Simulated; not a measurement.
`C[CH2][In]([OH])[OH]` and `[OH][In]([OH])[SH]` differ in one atom or group.

PBE0-D4/def2-TZVP geometries, multiplicity 1. Each molecule was computed in one conformer, which needn't be the lowest.

Elements past krypton have def2 core potentials.

| property | `C[CH2][In]([OH])[OH]` |
| --- | --- |
| size of the dipole moment (ωB97M-V/def2-TZVPP) / D | 0.83 |
| HOMO energy (B3LYP/def2-TZVPP) / eV | -7.76 |
| size of the dipole moment (B3LYP/def2-TZVPP) / D | 0.92 |
| HOMO–LUMO gap (B3LYP/def2-TZVPP) / eV | 6.45 |
| LUMO energy (B3LYP/def2-TZVPP) / eV | -1.31 |
| HOMO energy (PBE/def2-TZVPP) / eV | -6.37 |

(1) Give the same properties after the change, and the shifts. (Best estimate.)

## Answers

(1) Computed: 
| property | `[OH][In]([OH])[SH]` | shift |
| --- | --- | --- |
| size of the dipole moment (ωB97M-V/def2-TZVPP) / D | 0.89 | 0.06 |
| HOMO energy (B3LYP/def2-TZVPP) / eV | -7.60 | 0.16 |
| size of the dipole moment (B3LYP/def2-TZVPP) / D | 0.88 | -0.04 |
| HOMO–LUMO gap (B3LYP/def2-TZVPP) / eV | 5.47 | -0.98 |
| LUMO energy (B3LYP/def2-TZVPP) / eV | -2.13 | -0.82 |
| HOMO energy (PBE/def2-TZVPP) / eV | -6.56 | -0.19 |

With PBE0 the HOMO rises by 0.18 eV and the LUMO falls by 0.81 eV, so the gap narrows by about 0.99 eV. PBE moves the HOMO by -0.19 eV and ωB97M-V by 0.15 eV. Dipoles are sizes alone; their direction can turn.

B3LYP here is the variant with VWN-RPA as its local correlation; programs differ in this.

Positive LUMOs are unbound, so they and the gaps depend on the basis.

Wall times of runs on species here (7 to 12 atoms): PBE0-D4/def2-TZVPP single point (2 runs), 1.8 to 3.8 s each; B97M-V/def2-TZVPP single point (2 runs), 4.7 to 12 s each; wB97M-V/def2-TZVPP single point (2 runs), 7 to 15 s each; PBE0-D4/def2-TZVP relaxation (2 runs), 16 to 33 s each; PBE0-D4/def2-TZVP vibrational analysis (2 runs), 67 s to 3.6 min each. They ran on 4 threads of Arm Neoverse V1 or Arm Neoverse V2. The hosts were shared, so the times are rough. The program was a development build.
